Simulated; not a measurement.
Values are calculated unless marked as measured or tabulated.
U+, configuration [Rn] 5f3 7s2 (the NIST ground configuration).

Code: a radial shooting solver on a logarithmic mesh with Libxc functionals. Model: non-relativistic Kohn-Sham, RPBE, spin-polarised, spherical densities, point nucleus; open shells are filled with parallel spins first (spin-orbit coupling, left out, can overturn this in heavy ions); relativity is left out, which matters for an element this heavy.

Energy parts (eV):
| part | energy |
|---|---|
| total | -698479.58 |
| kinetic | 698339.22 |
| electron-nucleus | -1656151.07 |
| Hartree | 271178.87 |
| exchange-correlation | -11846.61 |

Orbitals (lengths in bohr, moments of r in powers of bohr; <r^-3> diverges for s and p1/2; r(max) is where P^2 peaks):
[
 {"orbital": "1s down", "occ.": "1", "eigenvalue (eV)": "-100462.9", "<1/r>": "91.45", "<r^-3>": "-", "<r^2>": "0.0003609", "r(max)": "0.01091"},
 {"orbital": "1s up", "occ.": "1", "eigenvalue (eV)": "-100462.9", "<1/r>": "91.45", "<r^-3>": "-", "<r^2>": "0.0003609", "r(max)": "0.01091"},
 {"orbital": "2s up", "occ.": "1", "eigenvalue (eV)": "-17425.57", "<1/r>": "21.68", "<r^-3>": "-", "<r^2>": "0.005542", "r(max)": "0.05905"},
 {"orbital": "2s down", "occ.": "1", "eigenvalue (eV)": "-17425.55", "<1/r>": "21.68", "<r^-3>": "-", "<r^2>": "0.005542", "r(max)": "0.05905"},
 {"orbital": "2p up", "occ.": "3", "eigenvalue (eV)": "-16857.89", "<1/r>": "21.73", "<r^-3>": "28130", "<r^2>": "0.004070", "r(max)": "0.04570"},
 {"orbital": "2p down", "occ.": "3", "eigenvalue (eV)": "-16857.88", "<1/r>": "21.73", "<r^-3>": "28130", "<r^2>": "0.004070", "r(max)": "0.04570"},
 {"orbital": "3s up", "occ.": "1", "eigenvalue (eV)": "-4394.157", "<1/r>": "8.535", "<r^-3>": "-", "<r^2>": "0.03341", "r(max)": "0.1596"},
 {"orbital": "3s down", "occ.": "1", "eigenvalue (eV)": "-4393.758", "<1/r>": "8.535", "<r^-3>": "-", "<r^2>": "0.03340", "r(max)": "0.1596"},
 {"orbital": "3p up", "occ.": "3", "eigenvalue (eV)": "-4116.845", "<1/r>": "8.500", "<r^-3>": "6365", "<r^2>": "0.03048", "r(max)": "0.1495"},
 {"orbital": "3p down", "occ.": "3", "eigenvalue (eV)": "-4116.480", "<1/r>": "8.500", "<r^-3>": "6366", "<r^2>": "0.03048", "r(max)": "0.1495"},
 {"orbital": "3d up", "occ.": "5", "eigenvalue (eV)": "-3599.256", "<1/r>": "8.450", "<r^-3>": "1158", "<r^2>": "0.02306", "r(max)": "0.1166"},
 {"orbital": "3d down", "occ.": "5", "eigenvalue (eV)": "-3598.994", "<1/r>": "8.451", "<r^-3>": "1158", "<r^2>": "0.02306", "r(max)": "0.1166"},
 {"orbital": "4s up", "occ.": "1", "eigenvalue (eV)": "-1112.178", "<1/r>": "3.863", "<r^-3>": "-", "<r^2>": "0.1503", "r(max)": "0.3482"},
 {"orbital": "4s down", "occ.": "1", "eigenvalue (eV)": "-1112.039", "<1/r>": "3.863", "<r^-3>": "-", "<r^2>": "0.1503", "r(max)": "0.3482"},
 {"orbital": "4p up", "occ.": "3", "eigenvalue (eV)": "-984.3361", "<1/r>": "3.786", "<r^-3>": "1640", "<r^2>": "0.1509", "r(max)": "0.3449"},
 {"orbital": "4p down", "occ.": "3", "eigenvalue (eV)": "-984.1869", "<1/r>": "3.786", "<r^-3>": "1640", "<r^2>": "0.1509", "r(max)": "0.3449"},
 {"orbital": "4d up", "occ.": "5", "eigenvalue (eV)": "-746.2054", "<1/r>": "3.635", "<r^-3>": "273.5", "<r^2>": "0.1500", "r(max)": "0.3324"},
 {"orbital": "4d down", "occ.": "5", "eigenvalue (eV)": "-746.0198", "<1/r>": "3.635", "<r^-3>": "273.5", "<r^2>": "0.1499", "r(max)": "0.3325"},
 {"orbital": "4f up", "occ.": "7", "eigenvalue (eV)": "-416.5900", "<1/r>": "3.396", "<r^-3>": "70.12", "<r^2>": "0.1419", "r(max)": "0.2824"},
 {"orbital": "4f down", "occ.": "7", "eigenvalue (eV)": "-416.2829", "<1/r>": "3.397", "<r^-3>": "70.11", "<r^2>": "0.1418", "r(max)": "0.2825"},
 {"orbital": "5s up", "occ.": "1", "eigenvalue (eV)": "-248.9866", "<1/r>": "1.786", "<r^-3>": "-", "<r^2>": "0.6395", "r(max)": "0.7181"},
 {"orbital": "5s down", "occ.": "1", "eigenvalue (eV)": "-247.5160", "<1/r>": "1.790", "<r^-3>": "-", "<r^2>": "0.6373", "r(max)": "0.7173"},
 {"orbital": "5p up", "occ.": "3", "eigenvalue (eV)": "-199.7501", "<1/r>": "1.696", "<r^-3>": "386.4", "<r^2>": "0.6992", "r(max)": "0.7406"},
 {"orbital": "5p down", "occ.": "3", "eigenvalue (eV)": "-198.1683", "<1/r>": "1.701", "<r^-3>": "388.8", "<r^2>": "0.6965", "r(max)": "0.7396"},
 {"orbital": "5d up", "occ.": "5", "eigenvalue (eV)": "-113.9401", "<1/r>": "1.495", "<r^-3>": "53.36", "<r^2>": "0.8784", "r(max)": "0.7976"},
 {"orbital": "5d down", "occ.": "5", "eigenvalue (eV)": "-112.1306", "<1/r>": "1.500", "<r^-3>": "53.79", "<r^2>": "0.8750", "r(max)": "0.7959"},
 {"orbital": "6s up", "occ.": "1", "eigenvalue (eV)": "-44.3615", "<1/r>": "0.7709", "<r^-3>": "-", "<r^2>": "3.115", "r(max)": "1.537"},
 {"orbital": "6s down", "occ.": "1", "eigenvalue (eV)": "-42.9551", "<1/r>": "0.7618", "<r^-3>": "-", "<r^2>": "3.175", "r(max)": "1.546"},
 {"orbital": "6p up", "occ.": "3", "eigenvalue (eV)": "-30.4091", "<1/r>": "0.6863", "<r^-3>": "64.55", "<r^2>": "3.904", "r(max)": "1.679"},
 {"orbital": "6p down", "occ.": "3", "eigenvalue (eV)": "-29.2926", "<1/r>": "0.6757", "<r^-3>": "61.77", "<r^2>": "4.004", "r(max)": "1.693"},
 {"orbital": "5f up", "occ.": "3", "eigenvalue (eV)": "-18.5167", "<1/r>": "1.023", "<r^-3>": "6.819", "<r^2>": "1.977", "r(max)": "0.9957"},
 {"orbital": "5f down", "occ.": "0", "eigenvalue (eV)": "-16.6580", "<1/r>": "1.013", "<r^-3>": "6.726", "<r^2>": "2.057", "r(max)": "0.9931"},
 {"orbital": "6d up", "occ.": "0", "eigenvalue (eV)": "-10.7127", "<1/r>": "0.4800", "<r^-3>": "5.136", "<r^2>": "8.143", "r(max)": "2.174"},
 {"orbital": "6d down", "occ.": "0", "eigenvalue (eV)": "-10.2300", "<1/r>": "0.4668", "<r^-3>": "4.734", "<r^2>": "8.570", "r(max)": "2.210"},
 {"orbital": "7s up", "occ.": "1", "eigenvalue (eV)": "-8.7946", "<1/r>": "0.2988", "<r^-3>": "-", "<r^2>": "19.14", "r(max)": "3.764"},
 {"orbital": "7s down", "occ.": "1", "eigenvalue (eV)": "-8.6512", "<1/r>": "0.2948", "<r^-3>": "-", "<r^2>": "19.62", "r(max)": "3.819"},
 {"orbital": "7p up", "occ.": "0", "eigenvalue (eV)": "-6.0780", "<1/r>": "0.2493", "<r^-3>": "7.503", "<r^2>": "27.23", "r(max)": "4.398"},
 {"orbital": "7p down", "occ.": "0", "eigenvalue (eV)": "-5.9930", "<1/r>": "0.2465", "<r^-3>": "7.284", "<r^2>": "27.86", "r(max)": "4.450"}
]

The highest occupied level is 7s down at -8.651 eV. The configuration is held as typed, so some empty levels lie below it. The density falls to 0.001 e/bohr^3 at r = 5.28 bohr. Spin moment in Bohr magnetons: 3. The electron density at the nucleus is 5.621e+05 e/bohr^3.

The calculation behind this took 0.23 s on one thread (processor not recorded).
